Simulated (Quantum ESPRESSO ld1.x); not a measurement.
The numbers below are computed, except where a source is named.
Species: Fr IV. Configuration: [Hg] 6p4.

Code: ld1.x of Quantum ESPRESSO 7.5. Model: non-relativistic Kohn-Sham, LDA (Slater exchange, VWN5 correlation), spin-unpolarised, spherical densities, point nucleus; relativity is left out, which matters for an element this heavy.

Energy parts (eV):
total: -611391.27
kinetic: 611209.56
electron-nucleus: -1450220.05
Hartree: 238174.48
exchange-correlation: -10555.25

Orbitals (lengths in bohr, moments of r in powers of bohr; <r^-3> diverges for s and p1/2; r(max) is where P^2 peaks; r(90%) holds 90 % of the orbital's charge):
| orbital | occ. | eigenvalue (eV) | r(max) | r(90%) | <r^-3> | <r> |
|---|---|---|---|---|---|---|
| 1s | 2 | -89369.615 | 0.012 | 0.0309 | - | 0.01740 |
| 2s | 2 | -15312.805 | 0.063 | 0.112 | - | 0.07297 |
| 2p | 6 | -14787.203 | 0.049 | 0.0993 | 23600 | 0.06156 |
| 3s | 2 | -3781.353 | 0.170 | 0.266 | - | 0.1826 |
| 3p | 6 | -3526.864 | 0.160 | 0.258 | 5268 | 0.1734 |
| 3d | 10 | -3050.073 | 0.125 | 0.232 | 951.8 | 0.1506 |
| 4s | 2 | -921.405 | 0.373 | 0.562 | - | 0.3945 |
| 4p | 6 | -806.766 | 0.370 | 0.570 | 1315 | 0.3952 |
| 4d | 10 | -593.545 | 0.358 | 0.584 | 215.3 | 0.3946 |
| 4f | 14 | -300.699 | 0.310 | 0.607 | 52.66 | 0.3897 |
| 5s | 2 | -204.096 | 0.785 | 1.19 | - | 0.8390 |
| 5p | 6 | -162.257 | 0.817 | 1.26 | 285.4 | 0.8842 |
| 5d | 10 | -91.033 | 0.899 | 1.49 | 36.45 | 1.018 |
| 6s | 2 | -47.666 | 1.75 | 2.69 | - | 1.898 |
| 6p | 4 | -36.480 | 1.92 | 3.04 | 45.56 | 2.128 |

The highest occupied level is 6p at -36.480 eV. The density falls to 0.001 e/bohr^3 at r = 3.85 bohr.

Timing: the calculation behind this needed 1.4 s of wall time on one thread (processor not recorded).
